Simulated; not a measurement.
Reactions of AlH₉O₃Si₃, SMILES `[SiH3][O][Al]([O][SiH3])[O][SiH3]`.

Program: an electronic-structure code. Geometries: PBE0-D4/def2-TZVP. ΔE: electronic, gas phase. CCSD(T)/CBS adds triple-zeta CCSD(T) − MP2 to the extrapolated MP2 energy (def2 sets, frozen cores). This one scheme is used for every species. def2 core potentials past Kr. For Ga, Ge, Te outer-core shells are correlated without core-valence functions, which leaves a few kJ/mol of doubt a bond. Scalar relativity is left out up to krypton. One conformer a species, not always the lowest.

```
                                                                                                           reaction  CCSD(T)/CBS(def2) (kcal/mol)
`[SiH3][O][Al]([O][SiH3])[O][SiH3]` + `[NH2][GaH][SiH3]` → `[SiH3][NH][GaH][SiH3]` + `[OH][Al]([O][SiH3])[O][SiH3]`                             ?
 `[SiH3][O][Al]([O][SiH3])[O][SiH3]` + `[F][GeH2][SiH3]` → `[F][GeH2][SiH2][SiH3]` + `[OH][Al]([O][SiH3])[O][SiH3]`                          23.5
                     `[SiH3][O][Al]([O][SiH3])[O][SiH3]` + `BCBN` → `BCB(N)[SiH3]` + `[OH][Al]([O][SiH3])[O][SiH3]`                          29.7
                 `[SiH3][O][Al]([O][SiH3])[O][SiH3]` + `N=C(N)O` → `N=C(N)O[SiH3]` + `[OH][Al]([O][SiH3])[O][SiH3]`                           6.4
                   `[SiH3][O][Al]([O][SiH3])[O][SiH3]` + `O[Si]O` → `O[Si]O[SiH3]` + `[OH][Al]([O][SiH3])[O][SiH3]`                             ?
             `[SiH3][O][Al]([O][SiH3])[O][SiH3]` + `OC(O)(O)F` → `OC(O)(F)O[SiH3]` + `[OH][Al]([O][SiH3])[O][SiH3]`                             ?
         `[SiH3][O][Al]([O][SiH3])[O][SiH3]` + `BC(B)[SiH3]` → `BC([SiH3])B[SiH3]` + `[OH][Al]([O][SiH3])[O][SiH3]`                          29.4
                                    `[SiH3][O][Al]([O][SiH3])[O][SiH3]` → `[OH][Al]([O][SiH3])[O][SiH3]` + `[SiH2]`                          82.1
         `[SiH3][O][Al]([O][SiH3])[O][SiH3]` + `CO[SiH](O)O` → `CO[SiH](O)O[SiH3]` + `[OH][Al]([O][SiH3])[O][SiH3]`                           1.0
  `[SiH3][O][Al]([O][SiH3])[O][SiH3]` + `[CH3][AlH][TeH]` → `[CH3][AlH][Te][SiH3]` + `[OH][Al]([O][SiH3])[O][SiH3]`                          10.2
```

Problem. Fill in the missing values. (An estimate is asked.)

Solution. Computed: `[SiH3][O][Al]([O][SiH3])[O][SiH3]` + `[NH2][GaH][SiH3]` → `[SiH3][NH][GaH][SiH3]` + `[OH][Al]([O][SiH3])[O][SiH3]`: +12.7 kcal/mol; `[SiH3][O][Al]([O][SiH3])[O][SiH3]` + `O[Si]O` → `O[Si]O[SiH3]` + `[OH][Al]([O][SiH3])[O][SiH3]`: +2.7 kcal/mol; `[SiH3][O][Al]([O][SiH3])[O][SiH3]` + `OC(O)(O)F` → `OC(O)(F)O[SiH3]` + `[OH][Al]([O][SiH3])[O][SiH3]`: +5.2 kcal/mol.

Largest T1 diagnostic: 0.015, for `O[Si]O`.

Wall-clock times of runs on species here (3 to 16 atoms): PBE0-D4/def2-TZVP relaxation (21 runs), 1.3 s to 2.2 min each on 2 to 8 threads, plus one NVIDIA H100 GPU for 2 of the runs; PBE0-D4/def2-TZVP vibrational analysis (15 runs), 0.9 s to 2.8 min each on 2 to 8 threads, plus one NVIDIA H100 GPU for one of the runs. They ran on various AMD EPYC, Arm Neoverse and Intel Xeon processors (where recorded). Some hosts and some GPUs were shared with other jobs. The program was a development build.
